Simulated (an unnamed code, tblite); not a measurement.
Removing and adding an electron: RuCp(CO)2(CN) (C8H5NO2Ru). The state is a singlet with charge 0. Geometry: r2SCAN-D4/def2-SVP. The unnamed code, gas phase; energy differences of separate SCF runs; the oxidised species was run as a doublet alone; the reduced species was run as a doublet alone.

```xyz
17

Ru   -0.330   -0.440   -0.332
C    -0.323    1.413    0.978
C     0.676    1.585   -0.026
C     1.656    0.563    0.127
C     1.271   -0.247    1.257
C     0.056    0.277    1.779
H    -1.200    2.043    1.124
H     0.658    2.334   -0.817
H     2.546    0.431   -0.487
H     1.824   -1.100    1.650
H    -0.488   -0.107    2.642
C    -2.049   -1.111   -0.066
O    -3.110   -1.509    0.137
C     0.235   -2.038   -1.110
O     0.621   -3.020   -1.569
C    -0.882    0.225   -2.128
N    -1.160    0.702   -3.160
```

In the def2 sets Ru takes a core potential; there is no spin–orbit coupling. The xTB rows come from tblite. HOMO above LUMO, or a gap near zero within one spin, warns that the state may not be the lowest or that an electron is smeared out.

```tsv
level	−HOMO (eV)	vertical IE (eV)	−LUMO (eV)	vertical EA (eV)	HOMO–LUMO gap (eV)	IE − EA (eV)	remarks
GFN1-xTB	11.93	14.54	8.66	6.00	3.27	8.54	–
GFN2-xTB	10.75	13.50	7.84	5.01	2.91	8.49	–
PBE-D4/def2-TZVP	6.17	8.76	2.47	0.12	3.70	8.65	HOMO above zero (-1 doublet), gap within one spin near zero (-1 doublet)
r2SCAN-D4/def2-TZVP	6.37	8.80	2.32	0.05	4.05	8.75	HOMO above zero (-1 doublet)
PBE0-D4/def2-TZVP	7.34	8.92	1.48	0.00	5.86	8.92	HOMO above zero (-1 doublet)
```

   A HOMO above zero means that the electron is unbound at that level or that self-interaction error raises the level; the energy of removing that electron tells which. Raw xTB energy differences between charge states are shifted by several eV; the methods need an empirical correction for them. Sets without diffuse functions give affinities that are too small.

Wall time of the runs with 17 atoms in the input: PBE-D4/def2-TZVP single point in the unnamed code (3 runs), 12 to 19 s each on 4 threads; r2SCAN-D4/def2-TZVP single point in the unnamed code (3 runs), 15 to 70 s each on 4 threads; PBE0-D4/def2-TZVP single point in the unnamed code (3 runs), 18 s to 3.1 min each on 4 threads. They ran on Intel Xeon at 2.6 GHz. The hosts were shared, and the unnamed code was a development build.
